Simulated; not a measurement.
(Et2Al-mu-PH2)2 (C8H24Al2P2). Charge 0, multiplicity 1. Geometry PBE-D4/def2-SVP.

```xyz
36

Al    1.654   -1.182   -0.281
C     2.645   -1.889    1.287
C     2.022   -1.603    2.662
C     2.155   -1.376   -2.195
C     1.200   -0.727   -3.209
P    -0.771   -1.643   -0.067
Al   -1.474    0.722    0.059
C    -2.286    1.122    1.827
C    -1.530    0.588    3.054
C    -2.164    1.312   -1.709
C    -2.150    2.837   -1.907
P     0.959    1.162    0.101
H     2.768   -2.987    1.143
H     3.680   -1.476    1.242
H     2.622   -2.015    3.502
H     1.004   -2.038    2.755
H     1.916   -0.513    2.852
H     3.182   -0.961   -2.317
H     2.259   -2.465   -2.409
H     1.100    0.367   -3.045
H     1.530   -0.862   -4.262
H     0.174   -1.150   -3.142
H    -1.364   -2.423   -1.107
H    -1.133   -2.439    1.063
H    -3.327    0.725    1.815
H    -2.401    2.228    1.899
H    -0.498    0.996    3.115
H    -2.030    0.842    4.014
H    -1.430   -0.518    3.031
H    -3.202    0.919   -1.818
H    -1.579    0.814   -2.515
H    -2.766    3.361   -1.144
H    -1.123    3.255   -1.824
H    -2.540    3.146   -2.901
H     1.469    1.762    1.293
H     1.428    2.110   -0.861
```

B3LYP takes the VWN-RPA correlation.

Estimate the orbital energies around the gap (eV) with HF/6-31G, PBE-D4/def2-TZVP, r2SCAN-D4/def2-TZVP, B3LYP-D4/6-31G, PBE0-D4/def2-TZVP.


| orbital | HF/6-31G | PBE-D4/def2-TZVP | r2SCAN-D4/def2-TZVP | B3LYP-D4/6-31G | PBE0-D4/def2-TZVP |
| --- | --- | --- | --- | --- | --- |
| HOMO−5 | -11.44 | -7.49 | -7.80 | -8.43 | -8.68 |
| HOMO−4 | -11.15 | -6.81 | -7.03 | -7.78 | -8.07 |
| HOMO−3 | -9.95 | -6.37 | -6.65 | -7.20 | -7.47 |
| HOMO−2 | -9.95 | -5.80 | -6.03 | -6.69 | -7.00 |
| HOMO−1 | -9.89 | -5.75 | -5.98 | -6.63 | -6.95 |
| HOMO | -9.25 | -5.60 | -5.83 | -6.41 | -6.70 |
| LUMO | 2.92 | -1.84 | -1.74 | -0.30 | -1.05 |
| LUMO+1 | 3.37 | -0.74 | -0.39 | 0.47 | 0.08 |
| LUMO+2 | 3.84 | -0.39 | -0.03 | 0.51 | 0.37 |
| LUMO+3 | 4.06 | -0.26 | 0.08 | 1.04 | 0.52 |
| LUMO+4 | 4.21 | -0.21 | 0.19 | 1.09 | 0.54 |
| LUMO+5 | 5.11 | -0.06 | 0.22 | 1.46 | 0.87 |

Time and hardware: 5 timed runs behind this (inputs of 36 atoms) needed 2.7 to 46 s of wall time each (median 13 s), on 4 threads of Intel Xeon 6975P-C. Among them: B3LYP-D4/6-31G single point, 4.2 s; PBE-D4/def2-TZVP single point, 13 s; r2SCAN-D4/def2-TZVP single point, 18 s; PBE0-D4/def2-TZVP single point, 46 s. Launch command: `dft run in.yaml --threads 4 --pin off --events-out ev --progress --plain --max-ram 6963MiB`. The times give a sense of scale, and aren't a controlled comparison. The hosts were shared, so the times are rough. The program was a development build.
